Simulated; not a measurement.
Results of a calculation; reference values are marked as such.
Task: Mean orbital radii <r> (bohr) of neutral berkelium, [Rn] 5f9 7s2, of relativity; Dirac values are averaged over j with weights 2j + 1. Spin-unpolarised spherical Kohn-Sham, PBEsol, point nucleus unless stated (finite: rms radius 5.8153 fm), a radial shooting solver on a logarithmic mesh with Libxc functionals. A level marked "c x" has the speed of light scaled by that factor and shares open shells by 2j + 1; other Dirac levels either fill j = l - 1/2 first or share by 2j + 1.

shell  non-rel.
3d       0.1321
4s       0.3412
4p       0.3397
4d       0.3338
4f       0.3167
5s       0.6941
5p       0.7204
5d       0.7914
6s        1.584
6p        1.797
5f        1.122
7s        4.701

Give the values at the level "Dirac, 2j+1 shares, finite nucleus".

Result: 
shell  Dirac, 2j+1 shares, finite nucleus  change of magnitude (%)
3d                                 0.1295                    -2.01
4s                                 0.2937                   -13.92
4p                                 0.3162                    -6.90
4d                                 0.3301                    -1.13
4f                                 0.3220                    +1.69
5s                                 0.6019                   -13.29
5p                                 0.6754                    -6.24
5d                                 0.7909                    -0.06
6s                                  1.333                   -15.84
6p                                  1.676                    -6.71
5f                                  1.259                   +12.25
7s                                  3.965                   -15.66

Run times: of two timed runs behind this, the shorter took 0.19 s of wall time and the longer 0.28 s, on one thread of Arm Neoverse N1. The hosts were shared, so the times are rough.
